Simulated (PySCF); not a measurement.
```xyz
8

C      0.4699    -0.7141     0.3046
C      1.0221     0.4849    -0.1701
Si    -0.6687     0.9652    -0.8279
C     -0.8957    -0.7115    -0.0160
H      1.0020    -1.4977     0.8428
H      2.0490     0.8079    -0.1037
H     -1.3572     2.1471    -0.2210
H     -1.6215    -1.4818     0.1913
```

Charge 0, multiplicity 3.

Problem. Give the Mulliken and meta-Löwdin atomic charges from B3LYP-D3(BJ)/def2-TZVP (PySCF 2.14.0).

Solution. 
```csv
atom,Mulliken (e),meta-Löwdin (e)
C1,-0.04,-0.07
C2,-0.25,-0.35
Si3,0.21,0.49
C4,-0.25,-0.35
H5,0.11,0.12
H6,0.13,0.13
H7,-0.04,-0.09
H8,0.13,0.13
```
